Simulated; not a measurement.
Values are calculated unless marked as measured or tabulated.
Cl3+, configuration [Ne] 3s2 3p2. Level of theory: non-relativistic Kohn-Sham, OLYP, spin-polarised, spherical densities, point nucleus; open shells are filled with parallel spins first (a radial shooting solver on a logarithmic mesh with Libxc functionals).

Radial electron density D(r) = 4 pi r^2 rho(r):

```
   r/bohr * D(r) (the largest magnitude, 19.6, reaches the edge; | marks zero)
 0.009666 |       *
   0.0109 |        *
  0.01229 |          *
  0.01385 |             *
  0.01562 |               *
  0.01747 |                  *
   0.0197 |                      *
  0.02221 |                         *
  0.02504 |                              *
  0.02824 |                                  *
  0.03184 |                                      *
  0.03561 |                                          *
  0.04015 |                                              *
  0.04527 |                                                  *
  0.05104 |                                                    *
  0.05755 |                                                      *
  0.06437 |                                                      *
  0.07258 |                                                     *
  0.08183 |                                                   *
  0.09226 |                                               *
    0.104 |                                            *
   0.1173 |                                        *
   0.1312 |                                     *
   0.1479 |                                    *
   0.1668 |                                     *
    0.188 |                                       *
    0.212 |                                           *
    0.239 |                                               *
   0.2674 |                                                   *
   0.3015 |                                                     *
   0.3399 |                                                     *
   0.3832 |                                                 *
   0.4321 |                                           *
   0.4833 |                                    *
   0.5449 |                           *
   0.6144 |                   *
   0.6927 |             *
    0.781 |          *
   0.8806 |        *
    0.985 |        *
    1.111 |         *
    1.252 |         *
    1.412 |        *
    1.592 |       *
    1.795 |     *
    2.007 |   *
    2.263 | *
    2.552 |*
    2.877 |*
    3.244 *
    3.658 *
    4.091 *
    4.613 *
    5.201 *
```

D(r) has 3 maxima, at r = 0.0623, 0.316, 1.21 bohr, and minima at 0.153, 0.939 bohr, inside which lie 2.18, 10.43 electrons.

Cost: the run behind this took 0.14 s on one thread (processor not recorded).
